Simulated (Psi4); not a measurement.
F4MoO, singlet, geometry from GFN2-xTB (such geometries of metal compounds can be far from the true shape) (core potentials on Mo), with bond 5-1 at 1.6 times its length.

Here is a job for Psi4.
```
memory 2 GB

molecule {
0 1
  Mo    0.06147091   -0.03387881    0.05793728
  O     1.14984763   -0.63372208    1.08374922
  F    -1.12609422    0.62063073   -1.06136126
  F     0.00314904    1.59071839    0.78506936
  F     1.62239909   -0.43966852   -2.29104562
  F    -1.22305687   -1.20244210    0.45276230
}

set basis def2-sv(p)

energy('scf')
print_variables()
```

Task: What does this run give for the dipole moment, nuclear repulsion energy, number of basis functions, total energy?

Result: 
The dipole moment comes out as 4.87 D, the nuclear repulsion energy is 310.5212 Eh and the number of basis functions is 94. The total energy is -539.5368 Eh.
